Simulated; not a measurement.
Reactions of CH5FN2Si (`C=N[SiH](N)F`).

Calculated with an electronic-structure code (gas phase, PBE0-D4/def2-TZVP geometries, no zero-point term in ΔE). CCSD(T)/CBS adds triple-zeta CCSD(T) − MP2 to the extrapolated MP2 energy (def2 sets, frozen cores). This one scheme is used for every species, atoms too. For atomizations the MP2-based limit and the directly extrapolated one differ by several kJ/mol either way, and by 10 to 25 for some Ge, Se and Sn compounds, so smaller differences from it don't rank the levels. Functionals use def2-TZVPP. Open shells (•) are unrestricted, without spin–orbit coupling. Spin–orbit coupling would lower the free atoms: a little for C, F, Si. Elements past krypton have def2 core potentials. For Sb, Sn outer-core shells are correlated without core-valence functions, so the limit isn't a true one: a few kJ/mol of doubt a bond, and 10 to 20 or more in all where bonds break to atoms. Each species was taken in one conformer, which may not be the lowest.

```json
{"reaction": "`C=N[SiH](N)F` + `N[SiH](F)[O][SbH2]` → `N[Si@@H](F)O[Si@@H](N)F` + `C=[N][SbH2]`", "ωB97X-V (kcal/mol)": "-11.0", "r2SCAN-D4 (kcal/mol)": "-12.0", "MP2/CBS(def2) (kcal/mol)": "-12.4", "ωB97M-V (kcal/mol)": "-11.2", "CCSD(T)/CBS(def2) (kcal/mol)": "-12.2"}
{"reaction": "`C=N[SiH](N)F` + H₂O → `C=N[SiH](O)F` + NH₃", "ωB97X-V (kcal/mol)": "-10.8", "r2SCAN-D4 (kcal/mol)": "-11.4", "MP2/CBS(def2) (kcal/mol)": "-10.2", "ωB97M-V (kcal/mol)": "-10.7", "CCSD(T)/CBS(def2) (kcal/mol)": "-10.4"}
{"reaction": "`C=N[SiH](N)F` + `FCC[SiH3]` → `C=N[SiH2]N` + `FC(F)C[SiH3]`", "ωB97X-V (kcal/mol)": "44.8", "r2SCAN-D4 (kcal/mol)": "45.2", "MP2/CBS(def2) (kcal/mol)": "49.3", "ωB97M-V (kcal/mol)": "45.7", "CCSD(T)/CBS(def2) (kcal/mol)": "47.5"}
{"reaction": "`C=N[SiH](N)F` → C• + F• + 5 H• + 2 N• + Si•", "ωB97X-V (kcal/mol)": "923.9", "r2SCAN-D4 (kcal/mol)": "915.3", "MP2/CBS(def2) (kcal/mol)": "939.5", "ωB97M-V (kcal/mol)": "924.2", "CCSD(T)/CBS(def2) (kcal/mol)": "920.7"}
{"reaction": "`C=N[SiH](N)F` + H₂ → `C=N[SiH2]F` + NH₃", "ωB97X-V (kcal/mol)": "11.7", "r2SCAN-D4 (kcal/mol)": "12.7", "MP2/CBS(def2) (kcal/mol)": "13.5", "ωB97M-V (kcal/mol)": "12.5", "CCSD(T)/CBS(def2) (kcal/mol)": "12.0"}
{"reaction": "`C=N[SiH](N)F` + SiH₄ → `C=N[SiH](N)[SiH3]` + H–F", "ωB97X-V (kcal/mol)": "40.2", "r2SCAN-D4 (kcal/mol)": "39.7", "MP2/CBS(def2) (kcal/mol)": "39.8", "ωB97M-V (kcal/mol)": "41.4", "CCSD(T)/CBS(def2) (kcal/mol)": "39.1"}
{"reaction": "`C=N[SiH](N)F` + `C[NH][SnH3]` → `CN[SiH](N)F` + `C=[N][SnH3]`", "ωB97X-V (kcal/mol)": "-6.3", "r2SCAN-D4 (kcal/mol)": "-6.9", "MP2/CBS(def2) (kcal/mol)": "-6.4", "ωB97M-V (kcal/mol)": "-6.4", "CCSD(T)/CBS(def2) (kcal/mol)": "-6.5"}
```

Largest T1 diagnostic: 0.015, for `C=[N][SbH2]`.

Wall-clock times of runs on species here (2 to 13 atoms): PBE0-D4/def2-TZVPP single point (18 runs), 0.05 to 19 s each on 2 to 4 threads; r2SCAN-D4/def2-TZVPP single point (18 runs), 0.2 to 20 s each on 2 to 4 threads; B97M-V/def2-TZVPP single point (17 runs), 0.15 to 33 s each on 2 to 4 threads; wB97M-V/def2-TZVPP single point (18 runs), 0.15 to 44 s each on 2 to 4 threads; CCSD(T)/def2-TZVPP single point (18 runs), 0.1 s to 9.1 min each on 2 to 4 threads, plus one NVIDIA H100 GPU for one of the runs; PBE0-D4/def2-TZVP vibrational analysis (16 runs), 0.15 s to 5.1 min each on 2 to 4 threads. They ran on various AMD EPYC, Arm Neoverse and Intel Xeon processors (where recorded). Some hosts and some GPUs were shared, and the program was a development build.
